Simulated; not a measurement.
The numbers below are computed, except where a source is named.
Species: Bh+. Configuration: [Rn] 5f14 6d(up 2, down 2) 7s2 (spins set by hand, not the high-spin state). Code: a radial shooting solver on a logarithmic mesh with Libxc functionals. Model: non-relativistic Kohn-Sham, PBE, spin-polarised, spherical densities, point nucleus; relativity is left out, which matters for an element this heavy.

Normalised radial functions P(r) = r R(r), r in bohr:

r	6p	6d
0.001674	0.0034	0.0000
0.002306	0.0063	0.0001
0.00315	0.0112	0.0002
0.004338	0.0200	0.0005
0.005974	0.0346	0.0013
0.008228	0.0579	0.0030
0.01124	0.0910	0.0069
0.01548	0.1346	0.0156
0.02132	0.1779	0.0330
0.02936	0.1951	0.0648
0.0401	0.1477	0.1120
0.05523	0.0043	0.1668
0.07606	-0.1895	0.1895
0.1047	-0.2649	0.1180
0.1431	-0.0601	-0.0632
0.1971	0.2961	-0.2432
0.2714	0.3010	-0.1863
0.3737	-0.2126	0.1470
0.5105	-0.5379	0.3877
0.7031	-0.0629	0.1744
0.9682	0.7317	-0.3606
1.333	1.0020	-0.7588
1.822	0.6929	-0.7824
2.509	0.2764	-0.5415
3.455	0.0621	-0.2632
4.758	0.0068	-0.0836
6.5	0.0003	-0.0161
8.951	0.0000	-0.0014

6p: eigenvalue -48.456 eV, 4 radial nodes at r = 0.0556, 0.151, 0.333, 0.721 bohr, <r> = 1.42 bohr, 90 % of the charge inside 2.04 bohr. 6d: eigenvalue -16.331 eV, 3 radial nodes at r = 0.130, 0.330, 0.787 bohr, <r> = 1.93 bohr, 90 % of the charge inside 2.91 bohr.

The calculation behind this needed 0.28 s of wall time on one thread (processor not recorded).
